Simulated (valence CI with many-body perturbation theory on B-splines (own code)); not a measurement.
# Th⁶⁶⁺: one-electron terms

Computed by valence CI with perturbative core correlation (CI+MBPT): six valence electrons over a frozen Dirac-Fock core [Ar], a basis of 7 s, 7 p, 8 d, 6 f, 4 g, 1 h functions for each j, with the one-electron correlation potential Σ1 (screened to all orders), the two-electron term Σ2, the three-electron term Σ3, Breit, model QED; selected single and double excitations, second order for the rest, scaled by the run's own slope (own B-spline code, finite nucleus).

The last digits are not significant, and no measured levels were compared; by estimate large intervals hold to a few tenths of a per cent, small ones and those within an open d or f shell to about a per cent. Core correlation moves these levels by up to 13000 cm⁻¹, and in measured spectra 5 to 20 % of such shifts remained as error; rates that hang on mixing are uncertain with them. Among the levels kept, up to 820 cm⁻¹ of a level comes from second order outside the variational space, and about a tenth of that is noise between levels of different J, which matters for small intervals. The list stops below the first excitations out of the core. Only levels of the ground parity were solved; by the run's estimate the other parity begins above the list, which can be wrong where configurations are misplaced.

These are the spectroscopic orbitals of the CI (the correlating ones are not listed), shaped by the core and the other valence electrons. h is the expectation value of the core's Dirac-Fock operator, without the valence repulsion; Σ1 is computed up to l = 3 at one energy for each symmetry, that of its lowest orbital but kept below the first core excitation, so for empty shells it is not the orbital's own correlation shift; Breit and QED include the response of the core, and the two lowest orbitals of each symmetry also the frequency dependence of Breit exchange, which makes a step in that column.

| Orbital | h (hartree) | Σ1 (cm⁻¹) | Breit (cm⁻¹) | QED (cm⁻¹) | ⟨r⟩ (bohr) |
| --- | --- | --- | --- | --- | --- |
| 4s1/2 | -196.86 | -8892 | 33615 | 26653 | 0.2856 |
| 5s1/2 | -120.97 | -3413 | 16207 | 13207 | 0.4653 |
| 6s1/2 | -81.802 | -1712 | 8829 | 7385 | 0.6909 |
| 4p1/2 | -192.47 | -11292 | 53339 | 3148 | 0.2792 |
| 5p1/2 | -118.79 | -4123 | 26280 | 1597 | 0.4612 |
| 6p1/2 | -80.567 | -2040 | 14374 | 903 | 0.6893 |
| 4p3/2 | -179.6 | -9757 | 27318 | 4600 | 0.3012 |
| 5p3/2 | -112.49 | -3827 | 13838 | 2365 | 0.4884 |
| 6p3/2 | -77.023 | -1943 | 8827 | 1352 | 0.7219 |
| 3d3/2 | -320.58 | -22593 | 66356 | -3830 | 0.1310 |
| 4d3/2 | -173.98 | -11556 | 25185 | -1005 | 0.2812 |
| 5d3/2 | -109.73 | -4522 | 12341 | -436 | 0.4742 |
| 3d5/2 | -313.37 | -18964 | 35899 | -200 | 0.1357 |
| 4d5/2 | -171.17 | -10589 | 13704 | 290 | 0.2868 |
| 5d5/2 | -108.32 | -4062 | 6707 | 198 | 0.4812 |
| 4f5/2 | -166.16 | -28365 | 4632 | -958 | 0.2532 |
| 5f5/2 | -105.99 | -11109 | 2056 | -454 | 0.4511 |
| 4f7/2 | -165.08 | -20279 | 927 | -348 | 0.2558 |
| 5f7/2 | -105.41 | -7969 | 551 | -144 | 0.4542 |
| 5g7/2 | -104 |  | 417 | -147 | 0.4044 |
| 5g9/2 | -103.72 |  | -5.3 | 8.1 | 0.4061 |

Among the shells of the start configuration 3d6, Σ1 is largest in size for 3d3/2, where it is 0.032 % of h.

Lowest root of each symmetry, sizes in configuration state functions:

```tsv
J	Parity	Roots	Reference	Variational	Second order	Change by selected CI (cm⁻¹)	Change by second order (cm⁻¹)
0	even	4	26	15243	44460	-41228	-4
1	even	3	60	30363	117314	-34027	-49
2	even	5	86	31162	35941	-35888	-374
3	even	4	88	28874	47982	-32270	-564
4	even	5	77	30625	47042	-33851	-615
5	even	2	52	28617	39633	-33298	-589
6	even	2	31	29109	25727	-32941	-234
```

The calculation behind this took 2.8 min of wall time on one thread of Intel Xeon at 2.3 GHz. The host was shared with other jobs, which can slow a run.
